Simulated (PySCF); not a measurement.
Ranking problems on computed properties.

Species are written as SMILES; each is one conformer at its optimised geometry, gas phase, non-relativistic unless stated; the electronic structure was computed with PySCF and density fitting.

Dipoles, sizes and rotational constants follow the conformer. The torsions of the flexible species, by atom-mapped SMILES:
- `[CH3:1][O:2][CH2:3][P:4]([CH3:5])[CH:6]([CH3:7])[CH3:8]`: C1–O2–C3–P4 -178°, O2–C3–P4–C5 56°, C3–P4–C6–C7 173°
- `[CH3:1][CH2:2][NH:3][SiH2:4][NH2:5]`: C1–C2–N3–Si4 -92°, C2–N3–Si4–N5 -151°, H–N5–Si4–N3 -151°, H–N5–Si4–N3 61°
- `[CH3:1][O:2]/[CH:3]=[P:4]/[CH:5]1[CH2:6][CH2:7]1`: C1–O2–C3–P4 0°, C3–P4–C5–C6 38°
- `[CH:1]#[C:2][GeH2:3][C:4]([F:5])=[C:6]([F:7])[F:8]`: C2–Ge3–C4–F5 -103°
- `[CH3:1][BH2-:2][CH2:3][Cl:4]`: C1–B2–C3–Cl4 180°

Task: Rank by electronic spatial extent ⟨r²⟩ about the centre of nuclear charge, highest first (CAM-B3LYP/def2-SVPD at PBE0-D3(BJ)/def2-SVP geometries).
A. `CO/C=P/C1CC1`
B. `COCP(C)C(C)C`
C. `CCN[SiH2]N`
D. `C#[C][GeH2][C](F)=C(F)F`

Result: B (1462 bohr²), D (1429 bohr²), A (1152 bohr²), C (800 bohr²).

Task: By how much do the two ends of that ranking differ?

Result: By 662 bohr², between `COCP(C)C(C)C` and `CCN[SiH2]N`.

Task: Rank by smallest rotational constant, highest first (PBE0-D3(BJ)/def2-SVP).
A. `C[BH2-]CCl`
B. `COCP(C)C(C)C`
C. `CCN[SiH2]N`
D. `CO/C=P/C1CC1`

Result: A (2.043 GHz), C (1.617 GHz), D (1.051 GHz), B (0.911 GHz).

Task: By how much do the two ends of that ranking differ?

Result: By 1.132 GHz, between `C[BH2-]CCl` and `COCP(C)C(C)C`.

Task: Rank by static isotropic polarisability, lowest first (CAM-B3LYP/def2-SVPD at PBE0-D3(BJ)/def2-SVP geometries).
A. `CCN[SiH2]N`
B. `P(C)(COC)C(C)C`
C. `C#[C][GeH2][C](F)=C(F)F`
D. `CO/C=P/C1CC1`

Result: A (69.8 au), C (76.7 au), D (90.3 au), B (106.6 au).

Task: By how much do the two ends of that ranking differ?

Result: By 36.8 au, between `COCP(C)C(C)C` and `CCN[SiH2]N`.

Task: Rank by HOMO energy, lowest first (CAM-B3LYP/def2-SVPD at PBE0-D3(BJ)/def2-SVP geometries).
A. `COCP(C)C(C)C`
B. `CCN[SiH2]N`
C. `CO/C=P/C1CC1`
D. `C#[C][GeH2][C](F)=C(F)F`

Result: D (-9.03 eV), B (-8.05 eV), A (-7.75 eV), C (-7.36 eV).

Task: By how much do the two ends of that ranking differ?

Result: By 1.67 eV, between `CO/C=P/C1CC1` and `C#[C][GeH2][C](F)=C(F)F`.

Task: Rank by HOMO–LUMO gap, highest first (CAM-B3LYP/def2-SVPD at PBE0-D3(BJ)/def2-SVP geometries).
A. `CO/C=P/C1CC1`
B. `COCP(C)C(C)C`
C. `N[SiH2]NCC`
D. `FC(F)=[C](F)[GeH2][C]#C`

Result: D (9.57 eV), C (9.34 eV), B (9.02 eV), A (7.55 eV).

Task: Rank by lowest singlet excitation, lowest first (TDDFT CAM-B3LYP/def2-SVPD at PBE0-D3(BJ)/def2-SVP geometries).
A. `P(C(C)C)(C)COC`
B. `CCN[SiH2]N`
C. `C1(/P=C/OC)CC1`
D. `FC(=[C]([GeH2][C]#C)F)F`

Result: C (4.87 eV), D (6.05 eV), B (6.30 eV), A (6.54 eV).

Task: By how much do the two ends of that ranking differ?

Result: By 1.67 eV, between `COCP(C)C(C)C` and `CO/C=P/C1CC1`.

Wall time of the runs with 11 to 23 atoms in the input: PBE0-D3(BJ)/def2-SVP geometry optimisation (4 runs), 24 s to 2.5 min each; TDDFT CAM-B3LYP/def2-SVPD (4 runs), 40 s to 4.6 min each. They ran on one thread of various Arm Neoverse and Intel Xeon processors. The times give a sense of scale, and aren't a controlled comparison. The hosts were shared, so the times are rough.
